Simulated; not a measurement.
`C#[C][Ge]([F])([F])[F]` + `CC(=O)O` → `CC(=O)[O][Ge]([F])([F])[F]` + `C#C` at 500 K and 1 bar (ligand exchange at a Ge–C bond).

Gas-phase electronic energies from the program, PBE0-D4/def2-TZVP geometries. CBS: MP2 limit from def2 TZ/QZ plus the TZ coupled-cluster correction, frozen cores. This one scheme is used for every species. For Ge outer-core shells are correlated without core-valence functions, which leaves a few kJ/mol of doubt a bond. Scalar relativity is left out up to krypton. Each species was taken in one conformer, which may not be the lowest. Close contacts that the SMILES don't draw, and that count in the energies: Ge···O 2.15 Å in `CC(=O)[O][Ge]([F])([F])[F]`.

```csv
species,CCSD(T)/CBS energy (Eh),H − E (kJ/mol),S (J/(mol·K))
`C#[C][Ge]([F])([F])[F]`,-2452.25077,114.3,405.2
`CC(=O)O`,-228.87529,193.9,329.7
`CC(=O)[O][Ge]([F])([F])[F]`,-2603.90387,215.2,487.0
`C#C`,-77.22717,90.7,225.3
```

H − E and S are ideal-gas, rigid-rotor, harmonic terms from PBE0-D4/def2-TZVP, for one conformer and one mirror image of each species. 1 Eh = 2625.50 kJ/mol, R = 8.31446 J/(mol·K).

**Question.** By hand: ΔE, ΔH, ΔS and ΔG.

**Answer.** ΔE = (-2603.90387) + (-77.22717) − (-2452.25077) − (-228.87529) = -0.00498 Eh = -13.1 kJ/mol. Δ(H − E) = 215.2 + 90.7 − 114.3 − 193.9 = -2.3, so ΔH = -15.4 kJ/mol. ΔS = 487.0 + 225.3 − 405.2 − 329.7 = -22.6 J/(mol·K). ΔG = -15.4 − 500 × (-22.6)/1000 = -4.1 kJ/mol.

**Question.** By hand: the equilibrium constant, and the temperature at which ΔG would vanish if ΔH and ΔS stayed fixed.

**Answer.** log₁₀ K = −ΔG/(RT ln 10) = 0.4. ΔG = 0 at ΔH/ΔS = 681 K.

TΔS isn't small against ΔH here. The sign of ΔG lies within the doubt. A doubt of 5 kJ/mol in ΔE shifts log₁₀ K by 0.5 here. Other conformers and mirror images would add mixing entropy, several J/(mol·K) or more a flexible species. These are equilibria of isolated gas molecules and say nothing of rates. Largest T1 diagnostic: 0.015 (customary marks: 0.02 for closed shells, 0.045 for open ones).

Wall times of runs on species here (4 to 11 atoms): PBE0-D4/def2-TZVP relaxation (4 runs), 2.4 to 41 s each on 2 to 4 threads, plus one NVIDIA H100 GPU for one of the runs; PBE0-D4/def2-TZVP vibrational analysis (4 runs), 6 s to 2.4 min each on 2 to 4 threads, plus one NVIDIA H100 GPU for one of the runs. They ran on AMD EPYC 7R13 or Arm Neoverse V1 (where recorded). Some hosts and some GPUs were shared, so the times are rough. The program was a development build.
